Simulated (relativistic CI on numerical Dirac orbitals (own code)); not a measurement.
Radial Dirac CI calculation of Rh³³⁺.

Command:

```sh
python run_levels.py task.json out
```

Input:

```
atom Rh  Z=45  charge=33  electrons=12
nucleus A=103  rms_radius_fm=4.4945
hamiltonian dirac-coulomb  breit=off  qed=on  c_scale=1
orbitals kli  potential=per-configuration
slater_scale 1
correlation none
mixing on
grid step=0.0125 r_max=3.6
scf mixing=0.4 start=green max_iterations=150 tolerance=2e-08 node_fill=0.05
configurations
  [Ne] 3s2
  [Ne] 3s 3p
end
```

Output:

```
SCF 1: [Ne] 3s2
 iter      energy (Ha)   residual   last orbital (Ha)
    1     -3894.525572   3.72e+00    -94.66212
    2     -3907.058591   2.19e+00    -86.35347
    3     -3913.590923   6.04e-02    -75.75539
    4     -3913.594764   2.51e-02    -75.69987
    5     -3913.597010   4.77e-04    -75.60203
    6     -3913.596990   1.54e-05    -75.60345
    7     -3913.596991   1.48e-06    -75.60337
    8     -3913.596991   7.53e-09    -75.60337
SCF 2: [Ne] 3s 3p
 iter      energy (Ha)   residual   last orbital (Ha)
    1     -3890.429824   3.73e+00    -92.11674
    2     -3903.368470   2.19e+00    -83.09510
    3     -3910.066398   6.20e-02    -71.77752
    4     -3910.073033   2.55e-02    -71.74091
    5     -3910.074839   2.31e-04    -71.63076
    6     -3910.074835   1.41e-05    -71.63142
    7     -3910.074835   2.00e-06    -71.63133
    8     -3910.074835   1.28e-08    -71.63133
orbital energies (Ha): 1s -916.1832  2s -189.3221  2p1/2 -181.1247  2p3/2 -175.6151  3s -75.6034
configuration averages (Ha): Dirac-Coulomb, Breit, QED
  3s2                          -3913.596991    0.000000    2.063153
  3s 3p                        -3910.074835    0.000000    2.036502
levels: no., configuration, term, J, E (cm-1), weight
   1 3s2                    1S   0                0.0  1.00
   2 3s 3p                  3P*  0           506025.7  1.00
   3 3s 3p                  3P*  1           555988.4  0.89
   4 3s 3p                  3P*  2           802762.3  1.00
   5 3s 3p                  1P*  1          1006080.7  0.89
lowest total energy -3911.533838 Ha
end: converged
```

Against the reference input this run has: Breit term off. The reference run ends at -3908.873569 Ha with Breit and QED terms.
